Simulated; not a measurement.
# Four-centre ligand exchange

Start structure (AlH$_{5}$O$_{3}$, closed shell), relaxed at PBE0-D4/def2-TZVP:

```
9
angstrom
Al -0.0977 -0.3438 -0.5242
H 0.3421 -1.8373 -0.8245
O 0.1472 0.7381 -1.8205
O -1.3438 -0.0325 0.6452
H 1.7371 -0.5860 1.2306
O 1.1395 0.1214 0.9662
H -0.1139 1.6559 -1.7889
H -2.2743 0.0583 0.4587
H 0.4636 0.2257 1.6575
```

The step: AlH₃O₂ ([OH][AlH][OH]) + H₂O → AlH₃O₃ ([OH][Al]([OH])[OH]) + H₂; bonds formed: H2–H5; dative contacts that become bonds: Al1–O6; bonds broken: Al1–H2, H5–O6. Program: an electronic-structure code. Basis: def2-TZVPP and def2-QZVPP. Cores are frozen in the correlated methods. Extrapolation: Hartree–Fock as exp(−7.88 √X), correlation as X^−2.97. Energies below are by CCSD(T) at an estimated basis limit (MP2 extrapolated from triple and quadruple zeta, plus CCSD(T) − MP2 in triple zeta).

Problem. What are the electronic barrier and the energy of the step, from the start structure to the end structure? (To be estimated.)

Solution. By the calculation: Barrier 0.819 eV; step energy -0.304 eV (downhill); reverse barrier, their difference, 1.123 eV. Barrier and step energy count from the start structure, the reverse barrier from the end structure.

The saddle point: One imaginary mode of 1182i cm⁻¹.
```csv
pair,start (Å),saddle (Å),end (Å)
Al1–O6,1.99,1.84,1.69
H2–H5,2.78,1.08,0.75
Al1–H2,1.59,1.76,2.40
H5–O6,0.96,1.22,3.06
```

Zero-point energy (harmonic, PBE0-D4): ZPE is 1.631 eV at the start and 1.508 eV at the saddle, so the barrier goes from 0.819 to 0.697 eV.

First-order rate constant out of the start structure at 698 K by transition-state theory, with harmonic vibrational free energies alone and no tunnelling: ΔA‡ = 0.757 eV, so k = (kB T/h) exp(−ΔA‡/kB T) ≈ 10^8 s⁻¹ (an order of magnitude at best: rotation, the number of equivalent paths and anharmonicity are left out).

The T1 diagnostic stays at or below 0.013.

The step is the kind of ligand exchange by which a precursor binds to a hydroxyl group, or is hydrolysed, in atomic layer deposition of oxides.

Labels in which every atom is bracketed show which atoms are joined, not bond orders.

For scale, one of the runs: CCSD(T)/def2-TZVPP, 205 basis functions, launched by `dft run in.yaml --threads 4 --pin off --events-out ev --progress --plain --max-ram 9574MiB`. Hardware: 4 CPU threads of an Arm Neoverse V2, shared host. Wall time 50 s; peak host memory 2.7 GiB.
